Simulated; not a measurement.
Relaxation path of hexafluorodisilane (multiplicity 3). Level of theory: PBE0/def2-TZVP, unrestricted.

```xyz
8

F      1.9194    -0.2904    -1.2172
Si     1.1029    -0.0362     0.1022
F      1.7574     1.2114     0.7560
F      1.6008    -1.2484     1.0602
Si    -1.0930     0.0680    -0.1090
F     -1.5990     1.2833    -1.0756
F     -1.7803    -1.2266    -0.7764
F     -1.9083     0.2389     1.2598
```
Charge 0, spin multiplicity 3.

Energy above the end point at the optimiser's evaluations (trial steps that it rejected included):

```tsv
evaluation	kcal/mol
1	84.52
3	48.18
4	27.17
6	7.61
8	2.35
9	1.69
11	1.28
13	1.15
14	1.09
16	0.96
18	0.81
20	0.33
21	0.14
23	0.01
25	0.00
26	0.00
28	0.00
30	0.00
31	0.00
33	0.00
```

Distances along the way (Å):

```json
[
 {"evaluation": "1", "F1–F8": "4.59", "Si2–Si5": "2.21"},
 {"evaluation": "7", "F1–F8": "4.20", "Si2–Si5": "3.37"},
 {"evaluation": "13", "F1–F8": "4.51", "Si2–Si5": "4.46"},
 {"evaluation": "20", "F1–F8": "3.12", "Si2–Si5": "4.53"},
 {"evaluation": "26", "F1–F8": "3.00", "Si2–Si5": "4.22"},
 {"evaluation": "33", "F1–F8": "3.00", "Si2–Si5": "4.22"}
]
```

Outcome: it ends as a complex of F3Si + F3Si (closest contact F1···F8 3.0 Å), SMILES F[Si](F)F.F[Si](F)F; very flat minimum (lowest mode 11 cm⁻¹; its symmetry is not resolved) (Ci). Which piece holds the spin is not read from the run. Distances between the pieces and their soft modes are only loosely converged. At this level the state lies 81.1 kcal/mol above the end found at multiplicity 1. <S²> = 2.00.
